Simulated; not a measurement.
Ag3+, 44 electrons, occupied as [Kr] 4d(3/2: 4, 5/2: 3) 5s1 (not the ground configuration). All-electron calculation, Dirac Kohn-Sham, relativistic LDA (MacDonald-Vosko exchange, VWN5 correlation), spin-unpolarised, spherical densities, finite nucleus; Fermi nuclear charge, rms radius 4.5454 fm. Program: a radial shooting solver on a logarithmic mesh with Libxc functionals.

Radial electron density D(r) = 4 pi r^2 rho(r):

| r (bohr) | D(r) (e/bohr) |
|---|---|
| 0.00141 | 2.279 |
| 0.001615 | 2.886 |
| 0.001866 | 3.695 |
| 0.002137 | 4.650 |
| 0.002468 | 5.909 |
| 0.002828 | 7.376 |
| 0.003266 | 9.278 |
| 0.003742 | 11.46 |
| 0.004322 | 14.22 |
| 0.004951 | 17.31 |
| 0.005718 | 21.12 |
| 0.006551 | 25.22 |
| 0.007566 | 30.07 |
| 0.008668 | 35.04 |
| 0.01001 | 40.54 |
| 0.01147 | 45.74 |
| 0.01324 | 50.92 |
| 0.01517 | 55.14 |
| 0.01752 | 58.50 |
| 0.02008 | 60.29 |
| 0.02319 | 60.54 |
| 0.02657 | 59.30 |
| 0.03068 | 56.87 |
| 0.03515 | 54.29 |
| 0.04059 | 52.38 |
| 0.04651 | 52.38 |
| 0.05371 | 55.06 |
| 0.06154 | 60.05 |
| 0.07107 | 66.80 |
| 0.08142 | 72.61 |
| 0.09403 | 75.77 |
| 0.1077 | 74.35 |
| 0.1244 | 68.28 |
| 0.1425 | 60.33 |
| 0.1646 | 53.23 |
| 0.1886 | 50.74 |
| 0.2178 | 53.28 |
| 0.2495 | 58.06 |
| 0.2882 | 60.89 |
| 0.3302 | 57.81 |
| 0.3813 | 47.97 |
| 0.4369 | 35.60 |
| 0.5045 | 24.19 |
| 0.578 | 18.17 |
| 0.6675 | 16.83 |
| 0.7648 | 17.81 |
| 0.8832 | 18.13 |
| 1.012 | 16.41 |
| 1.169 | 12.87 |
| 1.339 | 9.117 |
| 1.546 | 5.764 |
| 1.772 | 3.536 |
| 2.046 | 2.044 |
| 2.344 | 1.184 |
| 2.707 | 0.6241 |
| 3.101 | 0.3062 |
| 3.582 | 0.1217 |
| 4.104 | 0.04147 |
| 4.739 | 0.01018 |
| 5.43 | 0.002022 |
| 6.27 | 0.0002559 |

D(r) has 4 maxima, at r = 0.0221, 0.0963, 0.288, 0.842 bohr, and minima at 0.0436, 0.189, 0.652 bohr, inside which lie 2.05, 11.17, 29.10 electrons.

The run behind this needed 0.15 s of wall time on one thread (processor not recorded).
